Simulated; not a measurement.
Reaction (redistribution): `[OH][Zr]([OH])([Cl])[Cl]` + `NB(O)C=O` → `[NH2][Zr]([OH])([Cl])[Cl]` + `O=CB(O)O`

Calculated with an electronic-structure code (gas phase, PBE0-D4/def2-TZVP geometries, no zero-point term in ΔE). CCSD(T)/CBS adds triple-zeta CCSD(T) − MP2 to the extrapolated MP2 energy (def2 sets, frozen cores). Functionals use def2-TZVPP. Elements past krypton have def2 core potentials. For Zr outer-core shells are correlated without core-valence functions, which leaves a few kJ/mol of doubt a bond. One conformer a species, not always the lowest.

Is it downhill or uphill in electronic energy at CCSD(T)/CBS, and by how much? (Best estimate.)

Computed: Uphill: ΔE = +0.37 eV.

What do these levels give: r2SCAN-D4, ωB97M-V, revPBE, CCSD/def2-TZVPP, SCS-MP2/def2-QZVPP, MP2/CBS(def2)? (Best estimate.)

The calculation gave: r2SCAN-D4 0.38, ωB97M-V 0.39, revPBE 0.36, CCSD/def2-TZVPP 0.36, SCS-MP2/def2-QZVPP 0.38, MP2/CBS(def2) 0.39 eV.

Largest T1 diagnostic among the species: 0.016.

Leaving LDA and LC-ωPBE aside and taking each functional with its dispersion term where it has one, the values, not all of them listed here, spread over 0.06 eV, from B97M-V to CAM-B3LYP-D4. In def2-TZVPP, CCSD(T) changes the Hartree–Fock value by −0.05 eV (the triples alone add −0.01 eV) and MP2 changes it by −0.03 eV.

Wall-clock times of runs on species here: PBE0-D4/def2-TZVP vibrational analysis (4 runs), 57 s to 2.1 min each. They ran on 2 to 4 threads of various AMD EPYC, Arm Neoverse and Intel Xeon processors (where recorded), plus one NVIDIA H100 GPU for one of the runs. Some shared hosts and GPUs; development build.
